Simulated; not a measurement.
Cd, singlet (core potentials on Cd).

Input for the program:
Input:
```yaml
crystal:
  periodic: [false, false, false]
  atoms:
    - {symbol: Cd, position_ang: [0.00000000, 0.00000000, 0.00000000]}
basis:
  gaussian:
    orbitals: def2-TZVPD
hamiltonian:
  xc: pbe
```

Give the total energy at the level PBE/def2-TZVPD.

-167.7889 Eh

What is the computed number of basis functions (PBE/def2-TZVPD)?

40
